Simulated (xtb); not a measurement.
xtb input (GFN2-xTB):

```bash
xtb mol.xyz --gfn 2 --ohess tight --chrg 0 --uhf 0
```
mol.xyz:
```
5

C     -0.00293550     0.27560802    -0.01471756
H      0.80373979     1.03581817    -0.00239150
H     -0.84084374     1.02127279     0.03632638
Li     1.21839320    -1.14263447    -0.01345291
Li    -1.28687978    -1.16396547    -0.03067005
```

Output:

```
           -------------------------------------------------
          |                Calculation Setup                |
           -------------------------------------------------

           -------------------------------------------------
          |                 G F N 2 - x T B                 |
           -------------------------------------------------

        Reference                      10.1021/acs.jctc.8b01176
      * Hamiltonian:
        H0-scaling (s, p, d)           1.850000    2.230000    2.230000
        zeta-weighting                 0.500000
      * Dispersion:
        s8                             2.700000
        a1                             0.520000
        a2                             5.000000
        s9                             5.000000
      * Repulsion:
        kExp                           1.500000    1.000000
        rExp                           1.000000
      * Coulomb:
        alpha                          2.000000
        third order                    shell-resolved
        anisotropic                    true
        a3                             3.000000
        a5                             4.000000
        cn-shift                       1.200000
        cn-exp                         4.000000
        max-rad                        5.000000

          ...................................................
          :                      SETUP                      :
          :.................................................:
          :  # basis functions                  14          :
          :  # atomic orbitals                  14          :
          :  # shells                            8          :
          :  # electrons                         8          :
          :  max. iterations                   250          :
          :  Hamiltonian                  GFN2-xTB          :
          :  restarted?                      false          :
          :  GBSA solvation                  false          :
          :  PC potential                    false          :
          :  electronic temp.          300.0000000     K    :
          :  accuracy                    1.0000000          :
          :  -> integral cutoff          0.2500000E+02      :
          :  -> integral neglect         0.1000000E-07      :
          :  -> SCF convergence          0.1000000E-05 Eh   :
          :  -> wf. convergence          0.1000000E-03 e    :
          :  Broyden damping             0.4000000          :
          :  net charge                          0          :
          :  unpaired electrons                  0          :
          ...................................................

 iter      E             dE          RMSdq      gap      omega  full diag
   1     -3.0816862 -0.308169E+01  0.262E+01    0.27       0.0  T
   2     -3.3207877 -0.239102E+00  0.124E+01    4.14       1.0  T
   3     -3.6039593 -0.283172E+00  0.593E+00    0.76       1.0  T
   4     -3.6042562 -0.296903E-03  0.539E+00    0.78       1.0  T
   5     -3.6051055 -0.849219E-03  0.753E-01    0.84       1.0  T
   6     -3.6049890  0.116442E-03  0.407E-01    0.90       1.0  T
[...]

           -------------------------------------------------
          |                Geometry Summary                 |
           -------------------------------------------------

      molecular mass/u    :       27.9066906
   center of mass at/Å    :       -0.1493629      -0.2621785       0.1039461
  moments of inertia/u·Å² :        0.1835404E+02   0.2415048E+02   0.3936874E+02
rotational constants/cm⁻¹ :        0.9184697E+00   0.6980247E+00   0.4281984E+00

 * 5 selected distances

     #   Z          #   Z                                           value/Å
     1   6 C        2   1 H                                       1.1096660 (min)
     1   6 C        3   1 H                                       1.1100554
     1   6 C        4   3 Li                                      2.0099172
     1   6 C        5   3 Li                                      1.8974202
     4   3 Li       5   3 Li                                      2.5173194 (max)

 * 3 distinct bonds (by element types)

   Z      Z             #   av. dist./Å        max./Å        min./Å
   3 Li   3 Li          1     2.5173194     2.5173194     2.5173194
   1 H    6 C           2     1.1098607     1.1100554     1.1096660
   3 Li   6 C           2     1.9536687     2.0099172     1.8974202

           -------------------------------------------------
          |               Frequency Printout                |
           -------------------------------------------------
 projected vibrational frequencies (cm⁻¹)
eigval :       -0.00    -0.00    -0.00     0.00     0.00     0.00
eigval :      201.96   224.92   423.01   430.56   519.08   588.07
eigval :     1402.11  2687.60  2695.17
 reduced masses (amu)
   1:  6.93   2:  9.27   3:  8.82   4:  8.14   5:  7.33   6:  6.79   7:  2.32   8:  7.94
   9:  2.03  10:  5.38  11:  6.47  12:  6.71  13:  2.13  14:  1.97  15:  1.50
 IR intensities (km·mol⁻¹)
   1:  4.04   2:  4.54   3:  7.85   4:  5.15   5:  5.05   6:  8.52   7: 61.50   8:  2.60
   9:552.28  10: 99.66  11:164.71  12:189.27  13: 17.03  14:223.73  15: 70.53
 Raman intensities (Ä⁴*amu⁻¹)
   1:  0.00   2:  0.00   3:  0.00   4:  0.00   5:  0.00   6:  0.00   7:  0.00   8:  0.00
   9:  0.00  10:  0.00  11:  0.00  12:  0.00  13:  0.00  14:  0.00  15:  0.00
 output can be read by thermo (or use thermo option).
 writing <g98.out> molden fake output.
 recommended (thermochemical) frequency scaling factor: 1.0
           -------------------------------------------------
          |             Thermodynamic Functions             |
           -------------------------------------------------

cs  symmetry found (for desy threshold:  0.10E+00) used in thermo

          ...................................................
          :                      SETUP                      :
          :.................................................:
Note: The following floating-point exceptions are signalling: IEEE_DENORMAL
normal termination of xtb
          :  # frequencies                           9      :
          :  # imaginary freq.                       0      :
          :  linear?                             false      :
          :  only rotor calc.                    false      :
          :  symmetry                               cs      :
          :  rotational number                       1      :
          :  scaling factor                  1.0000000      :
          :  rotor cutoff                   50.0000000 cm⁻¹ :
          :  imag. cutoff                  -20.0000000 cm⁻¹ :
          :.................................................:

    mode    ω/cm⁻¹     T·S(HO)/kcal·mol⁻¹    T·S(FR)/kcal·mol⁻¹   T·S(vib)
   ------------------------------------------------------------------------
       1    201.96    -0.63065 ( 99.63%)    -0.64208 (  0.37%)    -0.63069
       2    224.92    -0.57220 ( 99.76%)    -0.61028 (  0.24%)    -0.57229
   ------------------------------------------------------------------------

   temp. (K)  partition function   enthalpy   heat capacity  entropy
                                   cal/mol     cal/K/mol   cal/K/mol   J/K/mol
 298.15  VIB   3.69                 1275.921      8.831      6.875
         ROT  0.101E+05              888.752      2.981     21.302
         INT  0.372E+05             2164.673     11.811     28.177
         TR   0.143E+27             1481.254      4.968     35.897
         TOT                        3645.9274    16.7796    64.0742   268.0864

       T/K    H(0)-H(T)+PV         H(T)/Eh          T*S/Eh         G(T)/Eh
   ------------------------------------------------------------------------
    298.15    0.581016E-02    0.267066E-01    0.304437E-01   -0.373713E-02
   ------------------------------------------------------------------------

         :::::::::::::::::::::::::::::::::::::::::::::::::::::
         ::                  THERMODYNAMIC                  ::
         :::::::::::::::::::::::::::::::::::::::::::::::::::::
         :: total free energy          -3.584039322099 Eh   ::
         ::.................................................::
         :: total energy               -3.580302193947 Eh   ::
         :: zero point energy           0.020896430370 Eh   ::
         :: G(RRHO) w/o ZPVE           -0.024633558523 Eh   ::
         :: G(RRHO) contrib.           -0.003737128152 Eh   ::
         :::::::::::::::::::::::::::::::::::::::::::::::::::::

optimized geometry written to: xtbopt.xyz

           -------------------------------------------------
          | TOTAL ENERGY               -3.580302193947 Eh   |
          | TOTAL ENTHALPY             -3.553595608410 Eh   |
          | TOTAL FREE ENERGY          -3.584039322099 Eh   |
          | GRADIENT NORM               0.000203255592 Eh/α |
          | HOMO-LUMO GAP               1.828172129593 eV   |
           -------------------------------------------------

------------------------------------------------------------------------
------------------------------------------------------------------------
 total:
 SCF:
 ANC optimizer:
 analytical hessian:
```
